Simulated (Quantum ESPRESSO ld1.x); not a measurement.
All-electron atom: Pa LXIII in [Ar] 3d10 4s1. All-electron calculation, scalar-relativistic Kohn-Sham, LDA (Slater exchange, VWN5 correlation), spin-polarised, spherical densities, point nucleus; open shells are filled with parallel spins first. Program: ld1.x of Quantum ESPRESSO 7.5. Some entries of the table are withheld. Estimate them.

orbital,occ.,eigenvalue (eV),<r^2> (bohr^2),<r> (bohr)
1s up,1,-116853,0.0002696,0.01386
1s down,1,-116851,0.0002696,0.01386
2s up,1,-24836.3,0.004018,0.05812
2s down,1,-24835.0,0.004018,0.05812
2p up,3,-21344.9,0.003568,0.05397
2p down,3,-21343.7,0.003568,0.05397
3s up,1,-8883.41,0.02486,0.1474
3s down,1,-8881.43,0.02484,0.1474
3p up,3,(1),0.02618,(2)
3p down,3,(3),0.02615,(4)
3d up,5,-7077.73,0.02139,0.1357
3d down,5,-7075.85,0.02137,0.1357
4s up,1,(5),0.09387,0.2888
4s down,0,(6),0.09374,0.2885

Answer. 
(1) 3p up eigenvalue (eV): -7899.60
(2) 3p up <r> (bohr): 0.1503
(3) 3p down eigenvalue (eV): -7897.44
(4) 3p down <r> (bohr): 0.1503
(5) 4s up eigenvalue (eV): -4443.37
(6) 4s down eigenvalue (eV): -4430.58

Timing: the run behind this needed 0.67 s of wall time on one thread (processor not recorded).
